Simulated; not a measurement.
Reaction (redistribution): `[GaH2][O][GeH3]` + `CBN[SiH2]C` → `CB[NH][GaH2]` + `C[SiH2][O][GeH3]`

Computed with an electronic-structure code on PBE0-D4/def2-TZVP structures; ΔE is electronic, products minus reactants. CCSD(T)/CBS adds triple-zeta CCSD(T) − MP2 to the extrapolated MP2 energy (def2 sets, frozen cores). For Ga, Ge outer-core shells are correlated without core-valence functions, which leaves a few kJ/mol of doubt a bond. Scalar relativity is left out up to krypton. One conformer a species, not always the lowest.

| species | CCSD(T)/def2-SVP energy (Eh) |
| --- | --- |
| `[GaH2][O][GeH3]` | -4076.51331 |
| `CBN[SiH2]C` | -450.23497 |
| `CB[NH][GaH2]` | -2044.71495 |
| `C[SiH2][O][GeH3]` | -2482.03969 |

Q: Work out ΔE.

A: ΔE = (-2044.71495) + (-2482.03969) − (-4076.51331) − (-450.23497) = -0.00636 Eh = -16.7 kJ/mol. CCSD(T)/CBS gives -28.9 kJ/mol.

Largest T1 diagnostic among the species: 0.014.

From BLYP to BHLYP (50 % exact exchange), in def2-TZVPP and without D4, ΔE moves by −6.5 kJ/mol. In def2-TZVPP, CCSD(T) changes the Hartree–Fock value by +7.9 kJ/mol (the triples alone add +2.0 kJ/mol) and MP2 changes it by +8.1 kJ/mol. At CCSD(T), def2-SVP lies +12.2 kJ/mol from the extrapolated value and def2-TZVPP +1.6 kJ/mol.

Wall times of runs on species here (8 to 15 atoms): PBE0-D4/def2-TZVPP single point (4 runs), 1.9 to 3.4 s each; CCSD(T)/def2-TZVPP single point (4 runs), 62 s to 13 min each. They ran on 4 threads of Arm Neoverse V1 or Arm Neoverse V2. The hosts were shared with other jobs. The program was a development build.
